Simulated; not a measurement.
A set of 12 reactions (group exchange), with CCSD(T)/CBS values in kJ/mol:

```csv
reaction,ΔE
`C[CH2][InH][CH](C)C` + `C[CH2][GeH]` → `C[CH2][Ge][CH2]C` + `C[CH](C)[InH2]`,-13.3
`OBOCF` + `C/C=N/C` → `C/N=C(\C)BO` + `OCF`,132.1
`FC[SiH](F)Cl` + BH₃ → `B[SiH](F)Cl` + `CF`,2.3
`N[CH2][GeH2][NH2]` + `O[SiH3]` → `[NH2][GeH2][SiH2]O` + CH₃NH₂,-31.8
`[SiH3][NH][GaH][SiH3]` + `OC[SiH2]O` → `OC[SiH](O)[SiH3]` + `[NH2][GaH][SiH3]`,60.3
`O[CH2][SnH2][SH]` + `CC[SiH3]` → `[SiH3][CH2][SnH2][SH]` + `CCO`,-41.3
`BB(Cl)OC` + `C/C=C\F` → `COBCl` + `B/C(C)=C/F`,-60.9
`[CH3][Nb](=[NH])([F])[F]` + `CC(N)CN` → `[NH]=[Nb]([NH2])([F])[F]` + `CCC(C)N`,-129.8
`[F][GeH2][SiH2]Cl` + `CCl` → `ClC[SiH2]Cl` + `[F][GeH3]`,8.7
`O=COC=S` + `[SiH3]S` → `S=C[SiH2]S` + `O=CO`,-52.2
`NB(F)[SeH]` + `C=COC` → `CO/C=C\[SeH]` + `NBF`,97.1
`OB(Cl)C=S` + `CC#C[SiH2]C` → `C[SiH2]B(O)Cl` + `CC#CC=S`,86.0
```

Calculated with an electronic-structure code (gas phase, PBE0-D4/def2-TZVP geometries, no zero-point term in ΔE). CBS: MP2 limit from def2 TZ/QZ plus the TZ coupled-cluster correction, frozen cores. This one scheme is used for every species. Double bonds are as drawn, so ΔE can hold a change between cis and trans. DFT in def2-TZVPP. B3LYP here is the variant with VWN-RPA as its local correlation; programs differ in this. def2 core potentials past Kr. For Ga, Ge, In, Nb, Se, Sn outer-core shells are correlated without core-valence functions, which leaves a few kJ/mol of doubt a bond. Scalar relativity is left out up to krypton. Each species was taken in one conformer, which may not be the lowest.

(1) Give the mean, mean absolute and largest difference (level minus CCSD(T)/CBS, kJ/mol) for: PBE-D4, r2SCAN-D4, PBE0-D4, ωB97M-V, PBE, r2SCAN, PBE0, B3LYP, MP2/def2-TZVPP, SCS-MP2/def2-TZVPP, CCSD/def2-TZVPP, CCSD(T)/def2-TZVPP, HF/def2-QZVPP, CCSD/CBS(def2). (An estimate is asked.)

The largest T1 diagnostic in the set is 0.020, for `[NH]=[Nb]([NH2])([F])[F]` (customary mark 0.02).

CCSD(T)/CBS is a level of theory with its own doubt, and the functionals carry their triple-zeta basis error, so these figures describe this set and don't rank the functionals.

## Answers

(1) The program gave:
```csv
level,mean,mean absolute,largest
PBE-D4,-4.2,10.8,-28.7
r2SCAN-D4,-1.3,6.2,-17.6
PBE0-D4,-2.6,6.9,-19.1
ωB97M-V,1.0,2.8,6.6
PBE,-3.3,10.7,-29.0
r2SCAN,-1.0,6.4,-17.6
PBE0,-1.7,7.4,-19.2
B3LYP,0.9,6.4,-15.1
MP2/def2-TZVPP,0.1,4.3,9.7
SCS-MP2/def2-TZVPP,1.5,5.0,12.3
CCSD/def2-TZVPP,1.6,2.5,5.8
CCSD(T)/def2-TZVPP,0.5,1.7,5.1
HF/def2-QZVPP,6.3,8.1,26.0
CCSD/CBS(def2),1.1,1.6,3.4
```

Wall times of runs on species here (4 to 19 atoms): PBE-D4/def2-TZVPP single point (48 runs), 0.45 to 11 s each on 2 to 4 threads, plus one NVIDIA H100 GPU for 2 of the runs; B97M-V/def2-TZVPP single point (36 runs), 1.1 to 20 s each on 2 to 4 threads, plus one NVIDIA H100 GPU for 2 of the runs; PBE0-D4/def2-TZVP relaxation (48 runs), 2 to 98 s each on 2 to 4 threads, plus one NVIDIA H100 GPU for 2 of the runs; PBE0-D4/def2-TZVP vibrational analysis (35 runs), 3.5 s to 10 min each on 2 to 4 threads, plus one NVIDIA H100 GPU for one of the runs. They ran on various AMD EPYC, Arm Neoverse and Intel Xeon processors (where recorded). Some hosts and some GPUs were shared, so the times are rough. The program was a development build.
